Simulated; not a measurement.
The mean radii <r> (bohr) of the occupied orbitals of an atom or ion are listed with their occupations. Calculated with a radial shooting solver on a logarithmic mesh with Libxc functionals: Dirac Kohn-Sham, PBE, spin-unpolarised, spherical densities, point nucleus.

| orbital | occ. | <r> |
|---|---|---|
| 1s1/2 | 2 | 0.01528 |
| 2s1/2 | 2 | 0.06355 |
| 2p1/2 | 2 | 0.05196 |
| 2p3/2 | 4 | 0.06126 |
| 3s1/2 | 2 | 0.1652 |
| 3p1/2 | 2 | 0.1559 |
| 3p3/2 | 4 | 0.1728 |
| 3d3/2 | 4 | 0.1498 |
| 3d5/2 | 6 | 0.1549 |
| 4s1/2 | 2 | 0.3630 |
| 4p1/2 | 2 | 0.3632 |
| 4p3/2 | 4 | 0.3983 |
| 4d3/2 | 4 | 0.4000 |
| 4d5/2 | 6 | 0.4110 |
| 4f5/2 | 6 | 0.4149 |
| 4f7/2 | 8 | 0.4208 |
| 5s1/2 | 2 | 0.7893 |
| 5p1/2 | 2 | 0.8348 |
| 5p3/2 | 4 | 0.9204 |
| 5d3/2 | 4 | 1.101 |
| 5d5/2 | 6 | 1.138 |
| 6s1/2 | 2 | 1.924 |
| 6p1/2 | 1.33333 | 2.271 |
| 6p3/2 | 2.66667 | 2.568 |
| 5f5/2 | 0.428571 | 17.09 |
| 5f7/2 | 0.571429 | 17.09 |

Name the element and its charge. Open shells, if any, are shared by 2j + 1.

Answer. Z = 85, astatine, charge 0: At in [Hg] 6p4 5f1. The 1s radius gives Z: for a bare nucleus <r> = (2 gamma + 1)/(2Z) with gamma = sqrt(1 - (Z/c)^2), 0.01511 bohr for Z = 85, and screening makes it slightly larger (0.01528 here). The occupations add up to 85, and the charge is Z minus that.

The run behind this took 0.33 s of wall time on one thread (processor not recorded).
